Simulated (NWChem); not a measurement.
Species: GaH₃SOF₂; SMILES of its parts S.[OH][Ga]([F])[F]

```xyz
8

Ga     0.0286     0.5203    -0.1797
F     -0.5327     1.3676     1.2486
F      1.7668     0.2804    -0.3075
O     -0.9162     0.6012    -1.6900
H     -1.6519     1.2203    -1.6417
S     -0.3140    -1.9515     0.3231
H     -0.6736    -2.1458    -0.9671
H      1.0039    -2.1254     0.0674
```
Atoms are numbered in this order, from 1.

Computed with NWChem. Pople sets run with spherical d functions. Coordinates come from a PBE0/def2-SVP optimisation. Vzz is the largest principal value of the second derivative of the potential at the nucleus (NWChem prints the opposite sign); η is the asymmetry. Non-relativistic.

| level | Vzz Ga1 (a.u.) | η Ga1 | Vzz O4 (a.u.) | η O4 | Vzz S6 (a.u.) | η S6 | relative time |
|---|---|---|---|---|---|---|---|
| CAM-B3LYP/def2-SVP | 1.259 | 0.34 | 1.369 | 0.78 | -1.891 | 0.73 | 1 |
| PBE/cc-pVTZ | 1.500 | 0.32 | 1.285 | 0.83 | -1.704 | 0.77 | 4 |
| PBE/6-31G* | 1.205 | 0.33 | 1.264 | 0.89 | -1.811 | 0.72 | 1 |

The last column is a rough cost ratio, cheapest run = 1.
